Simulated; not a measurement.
The radium ion Ra+, configuration [Rn] 7s1.

Calculated with a radial shooting solver on a logarithmic mesh with Libxc functionals: scalar-relativistic Kohn-Sham, r2SCAN, spin-unpolarised, spherical densities, finite nucleus; meta-GGA in the generalised Kohn-Sham scheme; Fermi nuclear charge, rms radius 5.7211 fm.

Energy parts (eV):
| part | energy |
|---|---|
| total | -679352.29 |
| kinetic | 784604.28 |
| electron-nucleus | -1707382.31 |
| Hartree | 255305.38 |
| exchange-correlation | -11879.63 |

Orbitals (lengths in bohr, moments of r in powers of bohr; r(90%) holds 90 % of the orbital's charge):
| orbital | occ. | eigenvalue (eV) | <r> | r(90%) |
|---|---|---|---|---|
| 1s | 2 | -104247.7 | 0.01457 | 0.0269 |
| 2s | 2 | -19198.20 | 0.06119 | 0.0954 |
| 2p | 6 | -16181.38 | 0.05640 | 0.0922 |
| 3s | 2 | -4780.475 | 0.1577 | 0.232 |
| 3p | 6 | -3929.625 | 0.1610 | 0.241 |
| 3d | 10 | -3137.128 | 0.1463 | 0.226 |
| 4s | 2 | -1185.442 | 0.3438 | 0.492 |
| 4p | 6 | -905.9549 | 0.3683 | 0.532 |
| 4d | 10 | -605.3983 | 0.3841 | 0.569 |
| 4f | 14 | -281.1249 | 0.3878 | 0.605 |
| 5s | 2 | -252.1367 | 0.7337 | 1.04 |
| 5p | 6 | -168.8153 | 0.8263 | 1.18 |
| 5d | 10 | -76.4632 | 0.9958 | 1.46 |
| 6s | 2 | -41.6108 | 1.683 | 2.41 |
| 6p | 6 | -22.8087 | 2.080 | 3.01 |
| 7s | 1 | -7.5312 | 4.405 | 6.32 |
| 6d | 0 | -5.8060 | 3.563 | 5.49 |
| 7p | 0 | -4.3497 | 5.462 | 7.72 |

The highest occupied level is 7s at -7.531 eV. For comparison, the ionisation energy in NIST's Atomic Spectra Database is 10.147 eV (measured). In exact Kohn-Sham theory the highest level is minus the ionisation energy, but local and semilocal functionals leave it too shallow, through self-interaction and a potential that decays too fast; potentials with the right tail come closer.

Beside tabulated values, note that spin-unpolarised runs miss the spin-polarisation part of the exchange energy of open shells, and scalar-relativistic runs lack spin-orbit coupling.

The run behind this needed 0.15 s of wall time on one thread (processor not recorded).
